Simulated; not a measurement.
Question: Coulomb parameter of the 6d shell of the bohrium ion Bh+ in the model configuration [Rn] 5f14 6d5 7s1, as a second difference U = [E(n + 0.5) + E(n - 0.5) - 2 E(n)] / (0.5)^2 with all orbitals relaxed. "Bare": the charge of the atom changes with n. "Screened": the 7s shell takes up the change at fixed total charge, which measures U(6d,6d) + U(7s,7s) - 2 U(6d,7s). All-electron calculation, Dirac Kohn-Sham, PBEsol, spin-unpolarised, spherical densities, point nucleus; open shells are shared between the two j in proportion to 2j + 1. Program: a radial shooting solver on a logarithmic mesh with Libxc functionals. Estimate both.

Answer: U(bare) = 8.956 eV, U(screened by 7s) = 0.338 eV.

Cost: 5 timed runs behind this needed 0.25 to 0.26 s of wall time each (median 0.26 s), on one thread (processor not recorded).
